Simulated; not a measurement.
Two members of one family (Series GeH3X), computed with an electronic-structure code in the gas phase. The two geometries come from different levels. Binding counts from free atoms in the multiplicity of their measured ground term, without zero-point energy. The structures are stationary points that may keep the symmetry of their start.

First: Ge(NCO)H3 (singlet, charge 0, r2SCAN-D4/def2-SVP geometry).

Cartesian coordinates in Å:
```
Ge 0.813 0.497 0.507
N -0.676 -0.096 -0.354
C -1.451 -0.839 -0.895
O -2.241 -1.525 -1.430
H 0.988 -0.334 1.783
H 0.562 1.970 0.830
H 2.005 0.326 -0.440
```

```tsv
level	HOMO (eV)	LUMO (eV)	gap (eV)	binding per atom (eV)
BLYP-D4/def2-TZVP	-6.88	-0.68	6.20	3.94
r2SCAN-D4/def2-TZVP	-7.32	-0.39	6.92	3.91
B3LYP-D4/6-31G	-7.86	-0.13	7.73	3.63
PBE0-D4/def2-SVP	-8.27	0.39	8.66	3.92
ωB97M-V/def2-TZVP	-10.61	1.84	12.46	3.88
```

Second: Ge(NH2)H3 (singlet, charge 0, r2SCAN-D4/def2-TZVP geometry).

```xyz
7

Ge   -0.332    0.216   -0.573
N     0.265   -0.428    1.052
H     0.749    0.275    1.599
H     0.890   -1.220    0.955
H    -1.279    1.378   -0.261
H    -1.078   -0.937   -1.254
H     0.786    0.716   -1.517
```

Task: Estimate how these quantities change from the first to the second (second minus first).

Result: 
```tsv
level	Δ HOMO (eV)	Δ LUMO (eV)	Δ gap (eV)	Δ binding per atom (eV)
BLYP-D4/def2-TZVP	1.08	0.28	-0.80	-1.00
r2SCAN-D4/def2-TZVP	1.09	0.48	-0.61	-0.97
B3LYP-D4/6-31G	1.29	0.42	-0.87	-0.79
PBE0-D4/def2-SVP	1.14	0.47	-0.67	-1.02
ωB97M-V/def2-TZVP	0.91	0.15	-0.76	-0.93
```

Timing: 18 timed runs behind this (inputs of 7 atoms) took 0.6 to 22 s of wall time each (median 3 s), on 2 to 4 threads of Intel Xeon Platinum 8581C or Intel Xeon at 2.5 GHz. Among them: B3LYP-D4/6-31G single point (2 runs), 0.6 to 1.6 s each on 2 to 4 threads; r2SCAN-D4/def2-TZVP relaxation, 22 s on 2 threads. Each time covers all that its run computed. The hosts were shared, and the program was a development build.
